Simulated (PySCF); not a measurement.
Species: C₄H₇F₂NSi₂.
Geometry (GFN2-xTB, Å), atoms numbered from 1 in this order:
```
atom  x, y, z in Å
N1     0.8257    2.8703    1.0329
C2     0.7046    1.7589    0.7674
C3     0.6017    0.3909    0.4717
Si4    1.9936   -0.6695    1.2403
C5    -0.4275   -0.0127   -0.2927
C6    -0.6407   -1.4402   -0.6739
F7     0.3160   -2.2876   -0.1686
Si8   -1.7168    1.2019   -0.9641
F9    -2.7331    0.2722   -1.8109
H10    2.8396    0.2751    1.9736
H11    2.7523   -1.2854    0.1572
H12    1.3878   -1.6211    2.1653
H13   -1.6092   -1.7961   -0.3033
H14   -0.6223   -1.5531   -1.7643
H15   -2.5274    1.7820    0.0916
H16   -1.1519    2.1234   -1.9336
```

Level of theory: TDDFT CAM-B3LYP/def2-SVPD, vertical, gas phase, core orbitals frozen in the response (PySCF).

Ground-to-excited transition dipoles (e·a0, same axes as the geometry; the sign carries no meaning), for the states with f of 0.002 or more among the lowest 7:

```
state  E (hartree)      μx      μy     μz
   S2       0.2075   1.137   0.535  0.859
   S5       0.2615  -0.126  -0.030  0.183
   S6       0.2696  -0.104  -0.023  0.148
   S7       0.2710   0.437  -0.308  0.246
```

Task: What oscillator strength does each state have?

Result: f = (2/3) ΔE |μ|² with ΔE in hartree (27.2114 eV).

| state | \|μ\|² (au) | \|μ\| (D) | f |
| --- | --- | --- | --- |
| S2 | 2.318 | 3.87 | 0.321 |
| S5 | 0.050 | 0.57 | 0.009 |
| S6 | 0.033 | 0.46 | 0.006 |
| S7 | 0.346 | 1.49 | 0.063 |

Task: The point group is Cs. Which irreducible representation does each state belong to?

Result: The ground state is totally symmetric, so the direction of μ fixes the label. Polarised normal to the mirror plane, so A″: S5 and S6. Polarised in the mirror plane, so A′: S2 and S7.

Task: Which bond between heavy atoms lies closest to the direction of the S2 transition dipole?

Result: C3–C5, at 3° from it; next Si8–F9 at 15°.

Task: What angle do the transition dipoles of S2 and S7 make?

Result: |cos θ| = |μa·μb| / (|μa| |μb|) = 0.61, so θ ≈ 53° (taken between 0 and 90°, since the signs are arbitrary).

Task: How is the summed strength of these states shared among x, y and z?

Result: (2/3) Σ ΔE μα² gives 0.218 for x, 0.057 for y and 0.123 for z, 0.398 in all.

Task: What peak molar absorption coefficient would the strongest computed level give as a lone Gaussian band 0.3 eV wide at half height?

Result: ε(max) = 2.175×10⁸ f / FWHM, with the width in cm⁻¹. S2: 2.175×10⁸ × 0.3207 / 2420 ≈ 29000 L mol⁻¹ cm⁻¹.

Hardware: Arm Neoverse N1, one thread, shared host with 64 logical CPUs at a one-minute load of 59. Cost: 2.5 min wall (grids of density and orbitals included), 1.2 GiB resident at most.

One conformer stands for the species.
